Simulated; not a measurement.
Consider the formal exchange of groups at the Si–O bond: `B[SiH2]OBF` + `CBr` → `B[SiH2]CBr` + `OBF`.

Isolated molecules relaxed with PBE0-D4/def2-TZVP; ΔE leaves out vibrations. CBS: MP2 limit from def2 TZ/QZ plus the TZ coupled-cluster correction, frozen cores. This one scheme is used for every species. DFT in def2-TZVPP. For Br outer-core shells are correlated without core-valence functions, which leaves a few kJ/mol of doubt a bond. Scalar relativity is left out up to krypton. One conformer a species, not always the lowest.

`B[SiH2]OBF`:

```xyz
10

B     0.314   -1.569    1.401
Si   -0.486   -0.611   -0.163
O    -0.323    1.041   -0.067
B     0.229    1.968   -0.862
F     0.178    3.237   -0.480
H     0.195   -2.758    1.460
H     0.912   -1.023    2.278
H     0.158   -1.094   -1.420
H    -1.944   -0.898   -0.248
H     0.769    1.706   -1.899
```

`CBr`:

Cartesian coordinates in Å:
```
C 0.149 -0.071 0.084
Br -1.404 0.670 -0.796
H 0.864 -0.357 -0.682
H -0.172 -0.936 0.657
H 0.562 0.694 0.735
```

`B[SiH2]CBr`:

Z-matrix (Å, degrees):
```
Si
C 1 1.884
B 1 2.011 2 113.4
H 1 1.490 2 108.5 3 121.2
H 1 1.490 2 108.6 3 -121.4
Br 2 1.946 1 110.8 3 -179.9
H 2 1.090 1 112.2 3 61.3
H 2 1.090 1 112.2 3 -61.1
H 3 1.196 1 123.7 2 0.5
H 3 1.197 1 119.1 2 -179.6
```

`OBF`:

Cartesian coordinates in Å:
```
O 0.779 0.357 0.524
B -0.341 -0.224 0.060
F -0.665 -0.124 -1.229
H 1.279 0.822 -0.155
H -1.051 -0.831 0.800
```

```json
{"level": "ωB97M-V", "ΔE (kJ/mol)": "90.2", "difference from CCSD(T)/CBS": "0.8"}
{"level": "B2PLYP", "ΔE (kJ/mol)": "96.2", "difference from CCSD(T)/CBS": "6.8"}
{"level": "PBE0", "ΔE (kJ/mol)": "85.5", "difference from CCSD(T)/CBS": "-3.9"}
{"level": "HF/def2-TZVPP", "ΔE (kJ/mol)": "114.2", "difference from CCSD(T)/CBS": "24.8"}
{"level": "MP2/def2-TZVPP", "ΔE (kJ/mol)": "89.6", "difference from CCSD(T)/CBS": "0.2"}
{"level": "SCS-MP2/def2-TZVPP", "ΔE (kJ/mol)": "94.8", "difference from CCSD(T)/CBS": "5.4"}
{"level": "HF/def2-QZVPP", "ΔE (kJ/mol)": "116.1", "difference from CCSD(T)/CBS": "26.7"}
{"level": "MP2/def2-QZVPP", "ΔE (kJ/mol)": "90.0", "difference from CCSD(T)/CBS": "0.6"}
{"level": "HF/CBS(def2)", "ΔE (kJ/mol)": "116.3", "difference from CCSD(T)/CBS": "26.9"}
{"level": "MP2/CBS(def2)", "ΔE (kJ/mol)": "89.3", "difference from CCSD(T)/CBS": "-0.1"}
{"level": "CCSD(T)/CBS", "ΔE (kJ/mol)": "89.4", "difference from CCSD(T)/CBS": "0"}
```

Largest T1 diagnostic among the species: 0.013.

The D4 term adds −3.7 kJ/mol with B3LYP and −1.9 kJ/mol with PBE0; it sums over pairs of atoms, weighted by their polarisabilities, and B3LYP, whose exchange is more repulsive, gets the larger term. In def2-TZVPP, CCSD(T) changes the Hartree–Fock value by −24.5 kJ/mol (the triples alone add −3.6 kJ/mol) and MP2 changes it by −24.7 kJ/mol. From PBE to PBE0 (25 % exact exchange), in def2-TZVPP and without D4, ΔE moves by +4.6 kJ/mol.

B3LYP here is the variant with VWN-RPA as its local correlation; programs differ in this.

CCSD(T)/CBS has its own doubt, a few kJ/mol and more with outer-core shells, so smaller differences from it don't rank the levels.

Wall-clock times of runs on species here (5 to 10 atoms): PBE0-D4/def2-TZVPP single point (4 runs), 1.6 to 3.7 s each on 2 to 4 threads; B97M-V/def2-TZVPP single point (3 runs), 4.5 to 8.5 s each on 2 to 4 threads; PBE0-D4/def2-TZVP relaxation (4 runs), 9 to 39 s each on 2 to 4 threads; MP2/def2-QZVPP single point (3 runs), 9.5 to 28 s each on 2 to 4 threads; CCSD(T)/def2-TZVPP single point (4 runs), 6 s to 2.8 min each on 2 to 4 threads; CCSD(T)/def2-QZVPP single point, 80 s on 2 threads. They ran on Arm Neoverse N1 or Arm Neoverse V2 (where recorded). Some hosts were shared, so the times are rough. The program was a development build.
